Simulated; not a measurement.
Species: Re. Configuration: [Xe] 4f14 5d5 6s2 (the NIST ground configuration).

All-electron calculation, scalar-relativistic Kohn-Sham, PBE, spin-polarised, spherical densities, point nucleus; open shells are filled with parallel spins first (spin-orbit coupling, left out, can overturn this in heavy ions). Program: a radial shooting solver on a logarithmic mesh with Libxc functionals.

Energy parts (hartree):
part                       energy
total                 -16692.3646
kinetic                18450.4089
electron-nucleus      -41325.6964
Hartree                 6513.4634
exchange-correlation    -330.5405

Orbitals (lengths in bohr, moments of r in powers of bohr; r(90%) holds 90 % of the orbital's charge):
orbital  occ.  eigenvalue (hartree)   <1/r>      <r^2>  r(90%)      <r>
1s down     1             -2633.719   88.80  0.0004477  0.0329  0.01803
1s up       1             -2633.719   88.80  0.0004477  0.0329  0.01803
2s up       1             -456.6184   20.77   0.006874   0.118  0.07621
2s down     1             -456.6099   20.77   0.006874   0.118  0.07620
2p up       3             -398.4326   18.75   0.005708   0.111  0.06834
2p down     3             -398.4258   18.75   0.005708   0.111  0.06834
3s up       1             -105.7010   7.694    0.04455   0.289   0.1974
3s down     1             -105.6985   7.694    0.04455   0.289   0.1974
3p up       3             -88.54746   7.086    0.04540   0.296   0.1979
3p down     3             -88.54458   7.086    0.04539   0.296   0.1979
3d up       5             -69.11873   6.690    0.03764   0.278   0.1792
3d down     5             -69.11305   6.690    0.03764   0.278   0.1792
4s up       1             -22.04722   3.275     0.2190   0.632   0.4405
4s down     1             -22.03954   3.274     0.2191   0.632   0.4405
4p up       3             -16.42165   2.971     0.2497   0.681   0.4686
4p down     3             -16.41457   2.971     0.2497   0.681   0.4686
4d up       5              -9.36839   2.647     0.2897   0.749   0.5001
4d down     5              -9.36000   2.648     0.2893   0.748   0.4999
5s up       1              -3.15040   1.288      1.214    1.49    1.039
5s down     1              -3.07570   1.300      1.195    1.48    1.032
5p up       3              -1.75644   1.083      1.669    1.77    1.213
5p down     3              -1.65842   1.096      1.642    1.76    1.203
4f up       7              -1.54403   2.159     0.4234   0.960   0.5827
4f down     7              -1.52735   2.168     0.4153   0.949   0.5783
6s up       1              -0.24114  0.4249      10.22    4.44    2.992
5d up       5              -0.23521  0.6947      4.335    3.01    1.897
6s down     1              -0.17669  0.3887      12.25    4.92    3.258
5d down     0              -0.12566  0.6657      5.248    3.37    2.044

The highest occupied level is 6s down at -4.808 eV. For comparison, the ionisation energy in NIST's Atomic Spectra Database is 7.834 eV (measured). In exact Kohn-Sham theory the highest level is minus the ionisation energy, but local and semilocal functionals leave it too shallow, through self-interaction and a potential that decays too fast; potentials with the right tail come closer. Spin moment in Bohr magnetons: 5. The density falls to 0.001 e/bohr^3 at r = 4.69 bohr.

The run behind this took 0.31 s (wall time) on one thread (processor not recorded).
